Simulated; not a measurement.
Program: an electronic-structure code. Geometries: PBE0-D4/def2-TZVP. ΔE: electronic, gas phase. CBS: MP2 limit from def2 TZ/QZ plus the TZ coupled-cluster correction, frozen cores. DFT in def2-TZVPP. For Se outer-core shells are correlated without core-valence functions, which leaves a few kJ/mol of doubt a bond. Scalar relativity is left out up to krypton. Each species was taken in one conformer, which may not be the lowest.

Consider the ligand exchange at the Si–Se bond: `[SiH3]C[Se][SiH3]` + `NC(=O)S` → `O=C(S)N[SiH3]` + `[SiH3]C[SeH]`.

CCSD(T)/CBS gives +4.7 kJ/mol.

(1) Another level gave +0.1 kJ/mol. Which?
A. r2SCAN/def2-TZVPP
B. CCSD(T)/def2-TZVPP
C. PBE0/def2-TZVPP
D. ωB97M-V/def2-TZVPP

Largest T1 diagnostic among the species: 0.015.

Results:

(1) B. CCSD(T)/def2-TZVPP 0.1, PBE0 12.8, ωB97M-V 4.2, r2SCAN 8.7 kJ/mol.

In def2-TZVPP, CCSD(T) changes the Hartree–Fock value by +3.0 kJ/mol (the triples alone add +1.0 kJ/mol) and MP2 changes it by +5.7 kJ/mol.

CCSD(T)/CBS has its own doubt, a few kJ/mol and more with outer-core shells, so smaller differences from it don't rank the levels.

Wall-clock times of runs on species here (7 to 12 atoms): PBE0-D4/def2-TZVPP single point (4 runs), 2.1 to 4.4 s each; CCSD(T)/def2-TZVPP single point (4 runs), 36 s to 3.4 min each. They ran on 2 to 4 threads of various AMD EPYC and Arm Neoverse processors. The hosts were shared, so the times are rough. The program was a development build.
